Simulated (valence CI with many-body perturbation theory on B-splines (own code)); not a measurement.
Energy levels of Cm LXVI

Level of theory: valence CI with perturbative core correlation (CI+MBPT): three valence electrons over a frozen Dirac-Fock core [Ar] 3d10, a basis of 11 s, 11 p, 10 d, 8 f, 5 g, 2 h functions for each j, with the one-electron correlation potential Σ1 (screened to all orders), the two-electron term Σ2, the three-electron term Σ3, Breit, model QED; selected single and double excitations, second order for the rest, scaled by the run's own slope (own B-spline code, finite nucleus).

The last digits are not significant, and no measured levels were compared; by estimate large intervals hold to a few tenths of a per cent, small ones and those within an open d or f shell to about a per cent.

Levels 91 to 135 of 172, with energies above the lowest level, (4s^2 4p1/2) J=1/2. "Leading %" is the weight of the configuration and term that name the level; weights of strongly mixed levels are sums over their largest components and can fall short. In the jj column 3d3/2^4 stands for four electrons in 3d with j = 3/2. Lifetimes count E1, E2, E3, M1 and M2 decay at the calculated energies, and are blank where another channel may lead or the interval is too uncertain; long ones can be off by a factor of two.

| No. | Configuration | Term | J | E (Ry) | Leading % | Lifetime | g | Second component | Leading jj |
| --- | --- | --- | --- | --- | --- | --- | --- | --- | --- |
| 91 | 4s 4p 4f | 2F | 5/2 | 113.48 | 43 | 470 fs | 1.061 | 35 % 4s 4p 4f 2D | 4s 4p3/2 4f7/2 (74 %) |
| 92 | 4s 4p 4f | 2G | 7/2 | 113.58 | 34 | 146 fs | 1.007 | 16 % 4s 4p 4f 2F | 4s 4p3/2 4f5/2 (61 %) |
| 93 | 4s 4p 4f | 2D | 3/2 | 114.02 | 81 | 879 fs | 0.860 | 9 % 4s 4p 4f 4D | 4s 4p3/2 4f7/2 (87 %) |
| 94 | 4s 4p 4f | 2F | 7/2 | 114.52 | 49 | 166 fs | 1.092 | 27 % 4s 4p 4f 2G | 4s 4p3/2 4f7/2 (81 %) |
| 95 | 4s 4p 4f | 2G | 9/2 | 114.59 | 78 | 168 fs | 1.126 | 14 % 4s 4p 4f 4G | 4s 4p3/2 4f7/2 (96 %) |
| 96 | 4s 4p 4f | 2D | 5/2 | 114.92 | 69 | 152 fs | 1.185 | 9 % 4s 4p 4f 4D | 4s 4p3/2 4f7/2 (92 %) |
| 97 | 4p 4d2 | 4G° | 5/2 | 115.12 | 51 | 441 fs | 0.747 | 36 % 4p 4d2 2F° | 4p1/2 4d3/2^2 (99 %) |
| 98 | 4s 4d2 | 4F | 9/2 | 116.66 | 58 | 371 fs | 1.241 | 31 % 4s 4d2 2G | 4s 4d5/2^2 (86 %) |
| 99 | 4p 4d2 | 2P° | 1/2 | 117.03 | 47 | 156 fs | 0.648 | 37 % 4p 4d2 4D° | 4p1/2 4d3/2^2 (99 %) |
| 100 | 4s 4d2 | 2D | 5/2 | 117.09 | 49 | 379 fs | 1.303 | 34 % 4s 4d2 4P | 4s 4d5/2^2 (91 %) |
| 101 | 4p 4d2 | 2D° | 3/2 | 117.37 | 42 | 78.1 fs | 0.790 | 34 % 4p 4d2 4F° | 4p1/2 4d3/2^2 (99 %) |
| 102 | 4s 4d2 | 2P | 3/2 | 117.78 | 46 | 395 fs | 1.072 | 40 % 4s 4d2 2D | 4s 4d5/2^2 (93 %) |
| 103 | 4s 4d2 | 2F | 7/2 | 117.89 | 57 | 324 fs | 1.085 | 20 % 4s 4d2 2G | 4s 4d5/2^2 (86 %) |
| 104 | 4s 4d2 | 2S | 1/2 | 118.22 | 64 | 425 fs | 1.874 | 18 % 4s 4d2 4P | 4s 4d5/2^2 (97 %) |
| 105 | 4p 4d2 | 4G° | 7/2 | 121.28 | 47 | 949 fs | 1.008 | 13 % 4p 4d2 2G° | 4p1/2 4d3/2 4d5/2 (89 %) |
| 106 | 4p 4d2 | 2D° | 5/2 | 121.48 | 22 | 751 fs | 1.039 | 19 % 4p 4d2 4F° | 4p1/2 4d3/2 4d5/2 (92 %) |
| 107 | 4p 4d2 | 2H° | 9/2 | 121.49 | 45 | 1.16 ps | 0.992 | 23 % 4p 4d2 2G° | 4p1/2 4d3/2 4d5/2 (77 %) |
| 108 | 4p 4d2 | 4D° | 3/2 | 121.79 | 39 | 813 fs | 1.132 | 20 % 4p 4d2 2D° | 4p1/2 4d3/2 4d5/2 (95 %) |
| 109 | 4p 4d2 | 4P° | 1/2 | 121.99 | 50 | 837 fs | 1.772 | 28 % 4p 4d2 4D° | 4p1/2 4d3/2 4d5/2 (100 %) |
| 110 | 4p 4d2 | 2F° | 7/2 | 122.92 | 22 | 146 fs | 1.071 | 17 % 4p 4d2 2G° | 4p1/2 4d3/2 4d5/2 (62 %) |
| 111 | 4p2 4f | 2F° | 5/2 | 123.07 | 15 | 142 fs | 1.088 | 12 % 4p 4d2 4D° | 4p1/2 4d3/2 4d5/2 (68 %) |
| 112 | 4p2 4f | 2G° | 7/2 | 123.20 | 55 | 234 fs | 0.928 | 32 % 4p2 4f 4G° | 4p1/2 4p3/2 4f5/2 (90 %) |
| 113 | 4p2 4f | 4G° | 5/2 | 123.38 | 44 | 185 fs | 0.886 | 22 % 4p2 4f 2D° | 4p1/2 4p3/2 4f5/2 (92 %) |
| 114 | 4p2 4f | 4F° | 3/2 | 123.52 | 50 | 154 fs | 0.756 | 13 % 4p2 4f 2D° | 4p1/2 4p3/2 4f5/2 (75 %) |
| 115 | 4p2 4f | 4F° | 3/2 | 123.79 | 24 | 132 fs | 1.034 | 17 % 4p 4d2 2P° | 4p1/2 4d3/2 4d5/2 (61 %) |
| 116 | 4p2 4f | 2H° | 9/2 | 124.07 | 35 | 288 fs | 1.031 | 22 % 4p2 4f 4G° | 4p1/2 4p3/2 4f5/2 (68 %) |
| 117 | 4p2 4f | 2F° | 5/2 | 124.11 | 37 | 174 fs | 1.035 | 11 % 4p2 4f 4F° | 4p1/2 4p3/2 4f5/2 (66 %) |
| 118 | 4p2 4f | 2D° | 3/2 | 124.32 | 40 | 210 fs | 1.042 | 27 % 4p2 4f 4D° | 4p1/2 4p3/2 4f5/2 (80 %) |
| 119 | 4p2 4f | 2P° | 1/2 | 124.44 | 62 | 252 fs | 0.429 | 34 % 4p2 4f 4D° | 4p1/2 4p3/2 4f5/2 (96 %) |
| 120 | 4p2 4f | 4D° | 7/2 | 124.64 | 36 | 171 fs | 1.180 | 19 % 4p2 4f 4G° | 4p1/2 4p3/2 4f7/2 (44 %) |
| 121 | 4p2 4f | 4F° | 9/2 | 125.22 | 49 | 211 fs | 1.233 | 34 % 4p2 4f 4G° | 4p1/2 4p3/2 4f7/2 (99 %) |
| 122 | 4p2 4f | 2D° | 5/2 | 125.39 | 51 | 231 fs | 1.219 | 34 % 4p2 4f 4D° | 4p1/2 4p3/2 4f7/2 (95 %) |
| 123 | 4p2 4f | 2H° | 11/2 | 125.47 | 63 | 313 fs | 1.143 | 34 % 4p2 4f 4G° | 4p1/2 4p3/2 4f7/2 (96 %) |
| 124 | 4p2 4f | 2F° | 7/2 | 125.49 | 63 | 284 fs | 1.098 | 10 % 4p2 4f 4F° | 4p1/2 4p3/2 4f7/2 (91 %) |
| 125 | 4p2 4f | 2G° | 7/2 | 125.54 | 28 | 186 fs | 1.144 | 17 % 4p2 4f 4D° | 4p1/2 4p3/2 4f7/2 (50 %) |
| 126 | 4p2 4f | 2G° | 9/2 | 125.56 | 59 | 341 fs | 1.098 | 13 % 4p2 4f 2H° | 4p1/2 4p3/2 4f7/2 (78 %) |
| 127 | 4p2 4f | 2P° | 3/2 | 126.21 | 49 | 297 fs | 1.139 | 34 % 4p2 4f 2D° | 4p1/2 4p3/2 4f7/2 (90 %) |
| 128 | 4p2 4f | 2F° | 5/2 | 126.28 | 49 | 221 fs | 0.988 | 22 % 4p2 4f 2D° | 4p1/2 4p3/2 4f7/2 (92 %) |
| 129 | 4s 4d 4f | 4H° | 7/2 | 127.93 | 86 | 164 fs | 0.693 | 12 % 4s 4d 4f 2G° | 4s 4d3/2 4f5/2 (99 %) |
| 130 | 4s 4d 4f | 4F° | 3/2 | 128.56 | 64 | 130 fs | 0.575 | 26 % 4s 4d 4f 2D° | 4s 4d3/2 4f5/2 (96 %) |
| 131 | 4s 4d 4f | 4H° | 9/2 | 128.58 | 48 | 139 fs | 0.979 | 28 % 4s 4d 4f 2H° | 4s 4d3/2 4f5/2 (90 %) |
| 132 | 4s 4d 4f | 4F° | 5/2 | 128.73 | 37 | 135 fs | 1.006 | 24 % 4s 4d 4f 2D° | 4s 4d3/2 4f5/2 (95 %) |
| 133 | 4p 4d2 | 4D° | 7/2 | 128.85 | 32 | 371 fs | 1.211 | 28 % 4p 4d2 2F° | 4p1/2 4d5/2^2 (87 %) |
| 134 | 4p 4d2 | 2G° | 9/2 | 128.88 | 30 | 422 fs | 1.103 | 22 % 4p 4d2 4G° | 4p1/2 4d5/2^2 (85 %) |
| 135 | 4p2 4d | 2D | 3/2 | 128.91 | 32 | 63.8 fs | 1.161 | 26 % 4p2 4d 4P | 4p3/2^2 4d3/2 (99 %) |

Where two levels of one J and parity lie close, their mixing, g and order are uncertain.

Timing: the calculation behind this took 1.9 min on one thread of Arm Neoverse V1. The host was shared with other jobs.
